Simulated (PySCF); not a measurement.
## Po: excitation energy

Po [Xe] 4f14 5d10 6s2 6p4 (3P) → Po [Xe] 4f14 5d10 6s1 6p5 (3P), as a difference of total energies. Computed with PySCF 2.14 in aug-cc-pVQZ-DK3, with the spin-free X2C one-electron Hamiltonian (Gaussian nucleus). The calculations carry no spin-orbit coupling.

```csv
method,excitation energy (cm⁻¹)
UHF,95857
M06-L,89079
M06,88330
```

Spin-orbit coupling is strong in these open shells (close to jj coupling). The scalar numbers leave it out and a first-order estimate fails, so it can dominate the gap to the real levels.

The upper state lies above the first ionisation limit, where it may autoionise and the basis confines it.
